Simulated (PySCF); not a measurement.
Compound: C5H16Si2.
SMILES: `CC(C)[SiH2]CC[SiH3]`

Torsions of this conformer, `[CH3:1][CH:2]([CH3:3])[SiH2:4][CH2:5][CH2:6][SiH3:7]`: C1–C2–Si4–C5 180°, C2–Si4–C5–C6 57°, Si4–C5–C6–Si7 179°.

The closed-shell ground state was solved at several levels (PySCF, density fitting, gas phase, non-relativistic). Isolated species at its PBE0-D3(BJ)/def2-SVP geometry (one conformer only).

| level | basis functions | HOMO (eV) | LUMO (eV) | gap (eV) | dipole (D) |
| --- | --- | --- | --- | --- | --- |
| wB97X-D/def2-SVPD | 276 | -9.53 | 1.89 | 11.42 | 0.78 |
| PBE0/pcSseg-1 | 213 | -7.75 | 0.65 | 8.40 | 0.77 |

(1) Estimate the row for HF/pcSseg-1, a basis of 213 functions; the other rows only guide the guess.

(2) Over all these levels, which gives the widest orbital gap and which the narrowest?

(3) How far do the dipole and the HOMO energy spread over the levels?

## Answers

(1) HOMO -10.66 eV, LUMO 3.66 eV, gap 14.32 eV, dipole 0.72 D.

(2) HF/pcSseg-1 (Hartree–Fock, all exact exchange) has the widest, 14.32 eV, and PBE0/pcSseg-1 (global hybrid, 25 % exact exchange) the narrowest, 8.40 eV. The two share the basis. From the narrowest to the widest the HOMO moves by -2.91 eV and the LUMO by +3.01 eV. The HOMO need not be the same orbital at Hartree–Fock and at DFT levels.

(3) The dipole runs from 0.72 to 0.78 D (mean 0.75 D) and the HOMO from -10.66 to -7.75 eV.

Wall-clock times with 23 atoms in the input: HF/pcSseg-1 NMR shielding, 29 s; PBE0/pcSseg-1 NMR shielding, 66 s; TDDFT wB97X-D/def2-SVPD, 7.1 min. They ran on one thread of Intel Xeon at 2.7 GHz. Each time covers all that its run computed. The hosts were shared, so the times are rough.
